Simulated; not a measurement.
Program: an electronic-structure code.

input.yaml

```yaml
crystal:
  periodic: [false, false, false]
  atoms:
    - { symbol: Al, position_ang: [0.222639, -0.33263, 0.331358] }
    - { symbol: Cl, position_ang: [-0.898856, 0.920467, 1.610632] }
    - { symbol: H, position_ang: [1.568147, 0.14697, -0.302183] }
    - { symbol: F, position_ang: [-0.866779, -1.115118, -0.915626] }
    - { symbol: O, position_ang: [0.203279, -2.069929, 0.980972] }
    - { symbol: Al, position_ang: [-0.948479, -2.859754, -0.282544] }
    - { symbol: H, position_ang: [-0.169583, -3.789851, -1.287607] }
    - { symbol: H, position_ang: [-2.360676, -3.165986, 0.347779] }
    - { symbol: H, position_ang: [0.385109, -2.357268, 1.88322] }
basis:
  gaussian: { orbitals: def2-SVP }
hamiltonian:
  xc: b3lyp
  dispersion: d4
neb:
  order_check: false
  images: 7
  f_tol: 0.05
  max_iterations: 8
  optimiser: lbfgs
  climbing: true
  final_atoms:
    - { symbol: Al, position_ang: [0.222639, -0.33263, 0.331358] }
    - { symbol: Cl, position_ang: [-0.898856, 0.920467, 1.610632] }
    - { symbol: H, position_ang: [1.568147, 0.14697, -0.302183] }
    - { symbol: F, position_ang: [-0.866779, -1.115118, -0.915626] }
    - { symbol: O, position_ang: [0.203279, -2.069929, 0.980972] }
    - { symbol: Al, position_ang: [-0.948479, -2.859754, -0.282544] }
    - { symbol: H, position_ang: [-0.169583, -3.789851, -1.287607] }
    - { symbol: H, position_ang: [-2.360676, -3.165986, 0.347779] }
    - { symbol: H, position_ang: [0.385109, -2.357268, 1.88322] }
  initial_path: idpp
```

Command:

```bash
$ dft run input.yaml --threads 2 --pin off --max-ram 3072MiB --backend cpu --events-out ev --progress --plain --runs-dir out
```

Task: Does this input run?

Result: The input was rejected before any iteration.

```
Error: invalid value for `neb.final_atoms`: is identical to crystal.atoms — the two endpoints must differ for a path to exist
```

Time and hardware: a run of the B3LYP-D4/def2-SVP path search behind this (9 atoms in its input) lasted 0.03 s of wall time on 2 threads of Arm Neoverse V1. The host was shared with other jobs. The program was a development build.
